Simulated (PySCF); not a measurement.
# The 13-electron isoelectronic series, spin-free X2C

Calculated with PySCF 2.14 from differences of total energies of unrestricted determinants, without spin-orbit coupling. Each ion has its own even-tempered basis scaled to its charge (22s15p6d5f for the first); frozen: 1s2. Ionisation energies in eV, correlation energies of the ion in mhartree.

```tsv
ion	configuration	UHF	LDA	PBE	PBE0	r2SCAN	MP2 (outer shells)	CCSD (outer shells)	E_corr MP2	E_corr CCSD(T)	NIST (with spin-orbit, Breit and QED)
P²⁺	[Ne] 3s2 3p1 (2P)	29.571	30.197	30.236	30.256	30.359	29.922	n/a	-361.0	n/a	30.203
Ti⁹⁺	[Ne] 3s2 3p1 (2P)	215.23	216.33	216.38	216.34	216.46	215.75	n/a	-402.3	-426.2	215.92 ± 0.12
Cu¹⁶⁺	[Ne] 3s2 3p1 (2P)	552.69	554.07	554.22	554.11	554.19	553.23	553.26	-426.7	-453.5	552.8 ± 2.1 (s)
Kr²³⁺	[Ne] 3s2 3p1 (2P)	1041.8	1043.3	1043.7	1043.5	1043.5	1042.3	1042.3	-447.8	-476.8	1042 ± 5 (s)
Ru³¹⁺	[Ne] 3s2 3p1 (2P)	1789.0	1790.7	1791.3	1791.0	1790.9	1789.5	1789.4	-464.1	-492.4	1794 ± 8 (s)
Sb³⁸⁺	[Ne] 3s2 3p1 (2P)	2611.1	2612.8	2613.7	2613.3	2613.2	2611.6	2611.6	-477.3	-504.1	2654 ± 4 (t)
Ce⁴⁵⁺	[Ne] 3s2 3p1 (2P)	3594.5	3596.2	3597.4	3597.0	3596.8	3595.0	3595.0	-486.8	-510.2	3672 ± 4 (t)
Tb⁵²⁺	[Ne] 3s2 3p1 (2P)	4744.0	4745.7	4747.1	4746.7	4746.5	4744.6	4744.6	-496.3	-516.2	4877 ± 4 (t)
Hf⁵⁹⁺	[Ne] 3s2 3p1 (2P)	6065.6	6067.2	6069.0	6068.4	6068.2	6066.3	6066.3	-504.9	-521.0	6284 ± 7 (t)
Au⁶⁶⁺	[Ne] 3s2 3p1 (2P)	7566.8	7568.2	7570.3	7569.7	7569.6	7567.5	7567.5	-512.0	-524.6	7910 ± 40 (t)
Rn⁷³⁺	[Ne] 3s2 3p1 (2P)	9256.0	9257.1	9259.7	9259.1	9259.0	9256.8	9256.9	-524.3	-534.5	9780 ± 90 (t)
Np⁸⁰⁺	[Ne] 3s2 3p1 (2P)	11143.3	11144.1	11147.1	11146.5	11146.5	11144.1	11144.1	-529.8	-537.0	11930 ± 150 (t)
Fm⁸⁷⁺	[Ne] 3s2 3p1 (2P)	13241.1	13241.5	13245.0	13244.3	13244.5	13242.0	13242.0	-545.0	-550.5	14400 ± 250 (t)
Bh⁹⁴⁺	[Ne] 3s2 3p1 (2P)	15563.5	15563.4	15567.4	15566.7	15567.1	15564.4	15564.4	-560.6	-564.5	17300 ± 400 (t)
```

Each ion has its own basis, so a series isn't perfectly smooth.

NIST values marked (s) are semi-empirical, (t) theoretical. Open shells are high-spin determinants of the terms that Hund's rules give.

Spin-orbit coupling of the open shells is absent from the calculated values and included in NIST's; it grows fast with Z.
